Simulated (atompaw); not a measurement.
## Cutoff test, Mn, PAW (atompaw)

* Element: Mn
* Generator: atompaw 4.2.0.5
* Type: PAW
* Functional: PBE
* Relativity: scalar-relativistic
* Frozen core: [Ne] 3s2
* Valence charge: 13
* Reference configuration: 3p6 3d5 4s0 4p0 (charge +2)
* Partial waves: 4s (bound, empty); 4s channel at 2.1 Ry; 3p (bound); 4p (bound, empty); 3d (bound); 3d channel at 2.2 Ry
* Local potential: troulliermartins scheme with l = 3 at 0 Ry, radius 1.55 bohr
* Core correction: smooth core density matched at 1.25 bohr
* Augmentation charge: besselshape compensation charge, radius 1.35 bohr; PAW radius 1.70 bohr; waves and projectors: bloechl

The pseudo-atom Hamiltonian at the reference potential is diagonalised in spherical Bessel functions j_l(qr) that vanish at 20 bohr, with q² up to the cutoff. All-electron valence levels (Ry): 4s -1.4285, 3p -5.3234, 4p -1.0210, 3d -1.7873.

Problem. How do the lowest levels (Ry) of each channel move with the cutoff, and are there ghosts?

Solution.

```
cutoff (Ry)     s #1     s #2     p #1     p #2     p #3     d #1     d #2     f #1     f #2  Σ f·Δε (mRy)
          8  -1.4152  -0.5400  -3.0266  -0.7582  -0.3421  -0.7844  -0.3458  -0.2771  -0.1578       18796.2
         12  -1.4450  -0.6563  -3.8380  -0.8509  -0.3685  -0.9359  -0.3874  -0.2773  -0.1580       13169.9
         18  -2.8079  -1.4148  -4.6239  -0.9338  -0.3920  -1.2160  -0.4433  -0.2774  -0.1581        7054.0
         25  -4.6715  -1.4259  -5.0721  -0.9838  -0.4063  -1.4426  -0.4759  -0.2774  -0.1582        3231.7
         35  -6.0400  -1.4278  -5.2777  -1.0115  -0.4143  -1.6685  -0.5036  -0.2775  -0.1582         868.5
         40  -6.1419  -1.4279  -5.3013  -1.0157  -0.4156  -1.7276  -0.5111  -0.2775  -0.1582         431.6
         50  -6.1504  -1.4283  -5.3212  -1.0201  -0.4169  -1.7732  -0.5176  -0.2775  -0.1582          84.2
         60  -6.1580  -1.4284  -5.3229  -1.0209  -0.4172  -1.7842  -0.5195  -0.2775  -0.1582          18.7
         80  -6.1646  -1.4285  -5.3231  -1.0210  -0.4172  -1.7873  -0.5203  -0.2775  -0.1582           2.4
        100  -6.1658  -1.4285  -5.3234  -1.0210  -0.4172  -1.7873  -0.5203  -0.2775  -0.1582           0.6
        120  -6.1669  -1.4285  -5.3234  -1.0210  -0.4172  -1.7873  -0.5203  -0.2775  -0.1582           0.1
        400  -6.1674  -1.4285  -5.3235  -1.0210  -0.4172  -1.7873  -0.5203  -0.2775  -0.1582           0.0
```

Result: ghost state, extra bound levels that the all-electron valence spectrum of the same l lacks: s at -83.9 eV (a true bound ghost makes a file unfit for plane-wave use); 10 mRy is reached at 70 Ry and 1 mRy at 100 Ry.

Run time: the atompaw run behind this took 3.6 s of wall time on one thread (processor not recorded).
